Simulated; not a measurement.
Species: U+. Configuration: [Xe] 4f14 5d10 5f3 6s1 6p6 7s2 6d1 (not the ground configuration). Method: Dirac Kohn-Sham, PBE, spin-unpolarised, spherical densities, point nucleus; open shells fill j = l - 1/2 first; computed with a radial shooting solver on a logarithmic mesh with Libxc functionals.

Unscreened Slater integrals over Kohn-Sham orbitals (cm^-1). Large and small components are both included. Empty in this configuration: 5f7/2.

\begin{tabular}{lr}
integral & value \\ \hline
F0(6d3/2,6d3/2) & 74236 \\
F2(6d3/2,6d3/2) & 39255 \\
F0(6d3/2,7s1/2) & 61545 \\
G2(6d3/2,7s1/2) & 21815 \\
F0(6d3/2,5f5/2) & 90522 \\
F2(6d3/2,5f5/2) & 32144 \\
G1(6d3/2,5f5/2) & 20786 \\
G3(6d3/2,5f5/2) & 15237 \\
F0(6d3/2,6p3/2) & 85738 \\
F2(6d3/2,6p3/2) & 41712 \\
G1(6d3/2,6p3/2) & 47396 \\
G3(6d3/2,6p3/2) & 29627 \\
F0(6d3/2,5f7/2) & 90120 \\
F2(6d3/2,5f7/2) & 32671 \\
G3(6d3/2,5f7/2) & 15972 \\
G5(6d3/2,5f7/2) & 11896 \\
F0(7s1/2,7s1/2) & 55107 \\
F0(7s1/2,5f5/2) & 68858 \\
G3(7s1/2,5f5/2) & 4942.8 \\
F0(7s1/2,6p3/2) & 66544 \\
G1(7s1/2,6p3/2) & 8015.6 \\
F0(7s1/2,5f7/2) & 68671 \\
G3(7s1/2,5f7/2) & 5213.6 \\
F0(5f5/2,5f5/2) & 144640 \\
F2(5f5/2,5f5/2) & 71340 \\
F4(5f5/2,5f5/2) & 46240 \\
F0(5f5/2,6p3/2) & 119020 \\
F2(5f5/2,6p3/2) & 53916 \\
G2(5f5/2,6p3/2) & 37025 \\
G4(5f5/2,6p3/2) & 27166 \\
F0(5f5/2,5f7/2) & 142860 \\
F2(5f5/2,5f7/2) & 70365 \\
F4(5f5/2,5f7/2) & 45574 \\
G2(5f5/2,5f7/2) & 70294 \\
G4(5f5/2,5f7/2) & 45537 \\
G6(5f5/2,5f7/2) & 33281 \\
F0(6p3/2,6p3/2) & 106990 \\
F2(6p3/2,6p3/2) & 58569 \\
F0(6p3/2,5f7/2) & 118120 \\
F2(6p3/2,5f7/2) & 54134 \\
G2(6p3/2,5f7/2) & 38066 \\
G4(6p3/2,5f7/2) & 27787 \\
F0(5f7/2,5f7/2) & 141130 \\
F2(5f7/2,5f7/2) & 69465 \\
F4(5f7/2,5f7/2) & 44969 \\
F6(5f7/2,5f7/2) & 32855 \\
\end{tabular}

Run time: the calculation behind this needed 0.36 s on one thread (processor not recorded).
